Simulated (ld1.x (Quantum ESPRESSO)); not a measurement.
# Te: PAW pseudisation with PBEsol, scalar-relativistic reference atom.

ld1.x (Quantum ESPRESSO) 7.5 input, shortened:

```
&input
   title='Te', zed=52., rel=1, dft='PBESOL', iswitch=3,
   config='[Kr] 4d10 5s2 5p3.75'
 /
 &inputp
   pseudotype=3, lpaw=.true., tm=.true., lloc=-1, rcloc=0.90,
   nlcc=.true., new_core_ps=.true.,
   which_augfun='BG', rmatch_augfun=0.70
 /
4
5S  1  0   2.00   0.00  1.60  1.70  0.0
5S  1  0   0.00  -0.50  1.60  1.70  0.0
5P  2  1   3.75   0.00  0.65  0.90  0.0
5P  2  1   0.00   3.55  0.65  0.90  0.0
 &test
   configts(1)='5s2 5p3.75'
 /
```

All-electron outer shells of the reference configuration (PBEsol, scalar-relativistic, ld1.x):

```
shell  level (eV)  outermost node (bohr)  outermost maximum (bohr)
   4d      -43.71                   0.36                      0.81
   5s      -17.13                   0.91                      1.80
   5p       -7.80                   1.00                      2.14
```

Does this generation succeed?

No. ld1.x (Quantum ESPRESSO) 7.5 stopped with "new_paw_hamiltonian: negative rho": the spherical valence density built from the smooth waves and the augmentation charge turned negative at some radius. The 5p radius of 0.90 bohr lies inside the outermost node of the all-electron wave at 1.00 bohr.

The calculation behind this lasted 0.23 s of wall time on one thread (processor not recorded).
